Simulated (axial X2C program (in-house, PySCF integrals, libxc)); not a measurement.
## Curves of PaCl⁺ from open-shell CI on f1 s1 d(πδ)1

Computed with an axial X2C code built on PySCF integrals: two-component X2C with atomic mean-field Coulomb and Gaunt terms, basis Pa dyall-v3z, Cl dyall-v3z (cores contracted in-house). Orbitals come from Hartree–Fock averaged over the configuration Pa f1 s1 d(πδ)1; CI then distributes these electrons over the f, s, d(πδ) shells of Pa.

Scan along the bond; masses Pa 231.036 u, Cl 34.969 u. Energies in cm⁻¹ from the lowest point; levels are followed by energy order within each Ω. Lowest level at 2.480 Å: 97% f1 s1 d(πδ)1.

```json
{"R (Å)": "2.306", "(1)Ω=7/2": "2479", "(1)Ω=9/2": "4345", "(1)Ω=5/2": "4282", "(1)Ω=1/2": "4359", "(1)Ω=3/2": "4792", "(2)Ω=1/2": "5026", "(2)Ω=3/2": "5300"}
{"R (Å)": "2.393", "(1)Ω=7/2": "547", "(1)Ω=9/2": "2438", "(1)Ω=5/2": "2538", "(1)Ω=1/2": "2584", "(1)Ω=3/2": "2996", "(2)Ω=1/2": "3289", "(2)Ω=3/2": "3521"}
{"R (Å)": "2.480", "(1)Ω=7/2": "0", "(1)Ω=9/2": "1911", "(1)Ω=5/2": "2098", "(1)Ω=1/2": "2118", "(1)Ω=3/2": "2492", "(2)Ω=1/2": "2859", "(2)Ω=3/2": "3042"}
{"R (Å)": "2.579", "(1)Ω=7/2": "588", "(1)Ω=9/2": "2514", "(1)Ω=5/2": "2723", "(1)Ω=1/2": "2726", "(1)Ω=3/2": "3045", "(2)Ω=1/2": "3511", "(2)Ω=3/2": "3638"}
{"R (Å)": "2.678", "(1)Ω=7/2": "2075", "(1)Ω=9/2": "4001", "(1)Ω=5/2": "4165", "(1)Ω=1/2": "4174", "(1)Ω=3/2": "4427", "(2)Ω=1/2": "5005", "(2)Ω=3/2": "5082"}
{"R (Å)": "2.790", "(1)Ω=7/2": "4464", "(1)Ω=9/2": "6344", "(1)Ω=5/2": "6422", "(1)Ω=1/2": "6463", "(1)Ω=3/2": "6639", "(2)Ω=1/2": "7349", "(2)Ω=3/2": "7383"}
{"R (Å)": "2.926", "(1)Ω=7/2": "7953", "(1)Ω=9/2": "9635", "(1)Ω=5/2": "9672", "(1)Ω=1/2": "9776", "(1)Ω=3/2": "9863", "(2)Ω=1/2": "10729", "(2)Ω=3/2": "10726"}
```

Problem. Fit the curves (1)Ω=7/2, (1)Ω=9/2, (1)Ω=5/2, (1)Ω=1/2, (1)Ω=3/2, (2)Ω=1/2, (2)Ω=3/2 near their minima.

Solution. From the open-shell CI curves, Te from the lowest:

```tsv
level	Te (cm⁻¹)	Re (Å)	ωe (cm⁻¹)
(1)Ω=7/2	0	2.479	384.0
(1)Ω=9/2	1910	2.478	384.0
(1)Ω=5/2	2094	2.472	375.3
(1)Ω=1/2	2116	2.474	375.8
(1)Ω=3/2	2492	2.478	370.9
(2)Ω=1/2	2854	2.471	378.4
(2)Ω=3/2	3041	2.476	375.2
```

Without dynamic correlation distances can be off by several hundredths of an Å (long for ionic bonds, short for multiple bonds) and the wavenumbers are rough.

The 7 lowest curves are shown; the next is (2)Ω=5/2, from 3179 cm⁻¹.

Dynamic correlation is missing, so gaps between terms are too wide and other configurations may lie lower; the lowest level listed is that of this model, not necessarily the ground state. At most 4 roots were kept for each Ω > 0 (twice that for Ω = 0) within 2.2 eV of the lowest, so higher up levels can be missing between those listed; levels with Ω > 0 are doubly degenerate and listed once, Ω = 0 levels singly. Some active spinors are only partly of the character that their shell is named for, so the shell names and counts are nominal.

Run times: 9 timed runs behind this (inputs of 2 atoms) needed 2 to 49 s of wall time each (median 2.9 s), on one thread of AMD EPYC 7R43 (Zen 3). The hosts were shared, so the times are rough.
